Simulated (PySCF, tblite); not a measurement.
Isomers of C7H7NSSi, one GFN2-xTB conformer each. Single-point energies are computed at PBE0/pcSseg-1 (PySCF, gas phase, no added dispersion term), electronic only.

```
               SMILES  GFN2-xTB relative energy (kJ/mol)
[SiH3]C(=C=S)c1ccncc1                               24.0
[SiH3]C(=C=S)c1ccccn1                                0.0
```

Conformers: `[SiH3:1][C:2](=[C:3]=[S:4])[c:5]1[cH:6][cH:7][n:8][cH:9][cH:10]1` with Si1–C2–C5–C6 0°; `[SiH3:1][C:2](=[C:3]=[S:4])[c:5]1[cH:6][cH:7][cH:8][cH:9][n:10]1` with Si1–C2–C5–C6 180°.

Problem. What does PBE0/pcSseg-1 give for the same structures?

Solution. 
```
               SMILES  PBE0/pcSseg-1 E (Eh)  PBE0/pcSseg-1 (kJ/mol)  GFN2-xTB (kJ/mol)  point group
[SiH3]C(=C=S)c1ccccn1           -1012.63264                     0.0                0.0           Cs
[SiH3]C(=C=S)c1ccncc1           -1012.62958                     8.0               24.0           Cs
```

Both levels put the same isomer lowest. Neighbours about 10 kJ/mol apart or less ([SiH3]C(=C=S)c1ccccn1 and [SiH3]C(=C=S)c1ccncc1) can change places with a better method, another conformer or zero-point energy.

Problem. Which frontier levels, dipoles and rotational constants go with these structures?

Solution. 
| SMILES | HOMO (eV, PBE0/pcSseg-1) | LUMO (eV) | dipole (D) | A, B, C (MHz) |
| --- | --- | --- | --- | --- |
| [SiH3]C(=C=S)c1ccccn1 | -6.34 | -2.21 | 3.24 | 1752, 634.8, 468.7 |
| [SiH3]C(=C=S)c1ccncc1 | -6.62 | -2.51 | 2.45 | 1596, 630.5, 454.3 |

Problem. What happens when harmonic zero-point energies from GFN2-xTB frequencies are added?

Solution. 
```
               SMILES  ZPE (kJ/mol)  electronic (kJ/mol)  with ZPE (kJ/mol)
[SiH3]C(=C=S)c1ccccn1         294.8                  0.0                0.0
[SiH3]C(=C=S)c1ccncc1         293.1                  8.0                6.3
```

The zero-point energies span 1.7 kJ/mol. The order is unchanged.

Wall-clock times with 17 atoms in the input: PBE0/pcSseg-1 NMR shielding in PySCF (2 runs), 24 s each. They ran on one thread of AMD EPYC 9R45. The hosts were shared, so the times are rough.
